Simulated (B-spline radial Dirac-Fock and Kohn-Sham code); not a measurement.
# Two-hole binding energies of Lr⁵¹⁺

System: the Lr⁵¹⁺ ion, configuration 1s2 2s2 2p6 3s2 3p6 3d10 4s2 4p6 4d10 4f6.

Input of the calculation (task.json; shells as n, l, electrons):

```json
{"items": [{
  "Z": 103,
  "q": 51,
  "cfg": [[1, 0, 2], [2, 0, 2], [2, 1, 6], [3, 0, 2], [3, 1, 6], [3, 2, 10], [4, 0, 2], [4, 1, 6], [4, 2, 10], [4, 3, 6]],
  "A": 266,
  "rrms": 5.9465,
  "do": ["binding", "quiet", "double"]
}]}
```

Command: `python xray_run.py task.json out`

Calculated with a radial finite-basis atomic code, using relaxed Dirac-Fock hole states (ΔSCF) with Breit and QED corrections and a finite nucleus. U is the two-hole binding energy less the two single-hole energies, the effective repulsion of the holes after relaxation. Each two-hole energy is an average over J within one jj subconfiguration.

```
          holes  E(a) (eV)  E(b) (eV)  E(ab) (eV)  U (eV)
   1s⁻¹ 2p1/2⁻¹   155398.7    31529.4    187799.1   871.0
        2p3/2⁻²    24780.5    24780.5     49980.9   419.9
   2p1/2⁻¹ 3s⁻¹    31529.4    10307.0     42058.1   221.7
   2s⁻¹ 3d5/2⁻¹    32515.4     7248.7     39973.2   209.1
2p1/2⁻¹ 3d5/2⁻¹    31529.4     7248.7     38991.4   213.3
   2p3/2⁻¹ 3s⁻¹    24780.5    10307.0     35298.3   210.8
2p3/2⁻¹ 3p1/2⁻¹    24780.5     9859.7     34868.3   228.0
2p3/2⁻¹ 3d3/2⁻¹    24780.5     7552.4     32554.5   221.6
        3p1/2⁻²     9859.7     9859.7     19903.2   183.7
        3p3/2⁻²     8227.2     8227.2     16604.8   150.4
        3d3/2⁻²     7552.4     7552.4           ?       ?
        3d5/2⁻²     7248.7     7248.7     14665.4   168.0
        4d3/2⁻²     3330.8     3330.8      6742.7    81.2
        4d5/2⁻²     3239.3     3239.3      6557.9    79.4
```

Question: Give the missing two-hole energy and U.

Answer: E(ab) = 15279.7 eV and U = 175.0 eV.
